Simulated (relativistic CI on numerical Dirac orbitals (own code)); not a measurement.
Radial Dirac CI calculation of At.

Command:

```sh
python run_levels.py task.json out
```

Input:

```
atom At  Z=85  charge=0  electrons=85
nucleus A=210  rms_radius_fm=5.5391
hamiltonian dirac-coulomb  breit=off  qed=on  c_scale=1
orbitals kli  potential=per-configuration
slater_scale 1
correlation none
mixing on
grid step=0.0125 r_max=259.4
scf mixing=0.4 start=green max_iterations=150 tolerance=2e-08 node_fill=0.05
configurations
  [Xe] 4f14 5d10 6s2 6p5
end
```

Output:

```
SCF 1: [Xe] 4f14 5d10 6s2 6p5
 iter      energy (Ha)   residual   last orbital (Ha)
    1    -22893.305478   1.94e+00     -0.47025
    2    -22908.154721   7.13e-01     -0.28226
    3    -22909.430291   3.21e-01     -0.30448
    4    -22909.687499   3.70e-02     -0.34701
    5    -22909.684642   2.21e-02     -0.33333
    6    -22909.690757   1.56e-02     -0.34121
    7    -22909.689415   2.47e-04     -0.33827
    8    -22909.689392   4.49e-05     -0.33825
    9    -22909.689388   6.01e-06     -0.33825
   10    -22909.689387   7.21e-07     -0.33825
   11    -22909.689387   2.21e-08     -0.33825
   12    -22909.689387   4.21e-09     -0.33825
orbital energies (Ha): 5s -6.8970  5p1/2 -5.1690  5p3/2 -4.0887  5d3/2 -1.6343  5d5/2 -1.4935  6s -0.8205  6p1/2 -0.4438  6p3/2 -0.3383
configuration averages (Ha): Dirac-Coulomb, Breit, QED
  6p5                         -22909.689387    0.000000   19.513734
levels: no., configuration, term, J, E (cm-1), weight
   1 6p5                    2P*  3/2              0.0  1.00
   2 6p5                    2P*  1/2          24709.7  1.00
lowest total energy -22890.213182 Ha
end: converged
```

Against the reference input this run has: Breit term off. The reference run ends at -22862.055464 Ha with Breit and QED terms.

With so few configurations and no correlation, terms lie too far apart (by 10 to 50 % or more near neutrality), their order can be wrong, and levels of other configurations are missing.
